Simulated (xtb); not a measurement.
Someone meant to run GFN2-xTB in xtb 6.7.1 on C3H8As (SMILES [CH2][As](C)C), doublet, at a GFN2-xTB geometry, atoms displaced at random by about 0.06 Å a coordinate.

Input for xtb:
```
$ xtb mol.xyz --gfn 2 --chrg 0 --uhf 1 --hess --json

# file mol.xyz
12

C     -0.28745158     1.70413711    -0.42765106
As    -0.08629870     0.00251658     0.44489401
C      1.56631435    -0.71609102    -0.35467431
C     -1.39836226    -0.97689300    -0.67227162
H      0.47940097     2.38967971    -0.44598291
H     -1.12425117     2.13132207    -0.55535516
H      1.86601973    -1.73064315    -0.13327755
H      2.52097075     0.10065426    -0.06612217
H      1.56142423    -0.53659840    -1.45713660
H     -2.23362548    -0.69678658    -0.40957866
H     -1.12857528    -0.99237560    -1.60566026
H     -1.36384825    -2.07606569    -0.40545451
```

The log (banner, timings and long lists left out):

```
   ID    Z sym.   atoms
    1    6 C      1, 3, 4
    2   33 As     2
    3    1 H      5-12

           -------------------------------------------------
          |                Calculation Setup                |
           -------------------------------------------------

           -------------------------------------------------
          |                 G F N 2 - x T B                 |
           -------------------------------------------------

          ...................................................
          :                      SETUP                      :
          :.................................................:
          :  # basis functions                  30          :
          :  # atomic orbitals                  29          :
          :  # shells                           17          :
          :  # electrons                        25          :
          :  max. iterations                   250          :
          :  Hamiltonian                  GFN2-xTB          :
          :  restarted?                      false          :
          :  GBSA solvation                  false          :
          :  PC potential                    false          :
          :  electronic temp.          300.0000000     K    :
          :  accuracy                    1.0000000          :
          :  -> integral cutoff          0.2500000E+02      :
          :  -> integral neglect         0.1000000E-07      :
          :  -> SCF convergence          0.1000000E-05 Eh   :
          :  -> wf. convergence          0.1000000E-03 e    :
          :  Broyden damping             0.4000000          :
          :  net charge                          0          :
          :  unpaired electrons                  1          :
          ...................................................

 iter      E             dE          RMSdq      gap      omega  full diag
   1    -12.9036969 -0.129037E+02  0.435E+00    5.02       0.0  T
   2    -12.9245057 -0.208088E-01  0.347E+00    5.40       1.0  T
   3    -12.9341155 -0.960985E-02  0.178E+00    5.04       1.0  T
   4    -12.9351605 -0.104495E-02  0.918E-01    5.33       1.0  T
   5    -12.9362449 -0.108443E-02  0.318E-01    5.16       1.0  T
   6    -12.9362996 -0.546996E-04  0.138E-01    5.21       1.0  T
   7    -12.9363853 -0.856496E-04  0.581E-02    5.18       1.0  T
   8    -12.9363897 -0.445778E-05  0.243E-02    5.19       1.2  T
   9    -12.9363923 -0.260369E-05  0.151E-02    5.19       1.9  T
[...]
         :: total energy             -12.692685703921 Eh    ::
[...]
       1    274.96    -0.46656 ( 99.89%)    -0.55142 (  0.11%)    -0.46665
   ------------------------------------------------------------------------

   temp. (K)  partition function   enthalpy   heat capacity  entropy
                                   cal/mol     cal/K/mol   cal/K/mol   J/K/mol
 298.15  VIB   3.57                 1574.756     13.117      7.814
         ROT  0.953E+05              888.752      2.981     25.763
         INT  0.340E+06             2463.508     16.097     33.577
         TR   0.126E+28             1481.254      4.968     40.219
         TOT                        3944.7622    21.0656    73.7962   308.7632

       T/K    H(0)-H(T)+PV         H(T)/Eh          T*S/Eh         G(T)/Eh
   ------------------------------------------------------------------------
    298.15    0.628638E-02    0.996205E-01    0.350629E-01    0.645576E-01
   ------------------------------------------------------------------------

         :::::::::::::::::::::::::::::::::::::::::::::::::::::
         ::                  THERMODYNAMIC                  ::
         :::::::::::::::::::::::::::::::::::::::::::::::::::::
         :: total free energy         -12.628128151077 Eh   ::
         ::.................................................::
         :: total energy              -12.692685703941 Eh   ::
         :: zero point energy           0.093334116104 Eh   ::
         :: G(RRHO) w/o ZPVE           -0.028776563239 Eh   ::
         :: G(RRHO) contrib.            0.064557552864 Eh   ::
         :::::::::::::::::::::::::::::::::::::::::::::::::::::
imag cut-off (cm-1) :    5.00
 found            6  significant imaginary frequencies
 writing imag mode distorted coords to xtbhess.xyz
 for further optimization.

           -------------------------------------------------
          | TOTAL ENERGY              -12.692685703941 Eh   |
          | TOTAL ENTHALPY            -12.593065209138 Eh   |
          | TOTAL FREE ENERGY         -12.628128151077 Eh   |
          | GRADIENT NORM               0.346164082925 Eh/α |
          | HOMO-LUMO GAP               5.191421879706 eV   |
           -------------------------------------------------
########################################################################
[WARNING] Runtime exception occurred
-1- hessian_numhess: Hessian on incompletely optimized geometry!
########################################################################

normal termination of xtb
```

**Question.** What went wrong, and how is it mended?

**Answer.** --hess was run on a geometry that wasn't optimised. The run ends without an error, but with the wrong result: -12.69269 Eh against -12.76701 Eh for the correct input (46.64 kcal/mol). Signs: gap 5.19 eV in place of 5.36 eV; gradient norm 0.346 Eh/bohr in place of 0.001 Eh/bohr. Mend: use --ohess.
```diff
-$ xtb mol.xyz --gfn 2 --chrg 0 --uhf 1 --hess --json
+$ xtb mol.xyz --gfn 2 --chrg 0 --uhf 1 --ohess --json
```
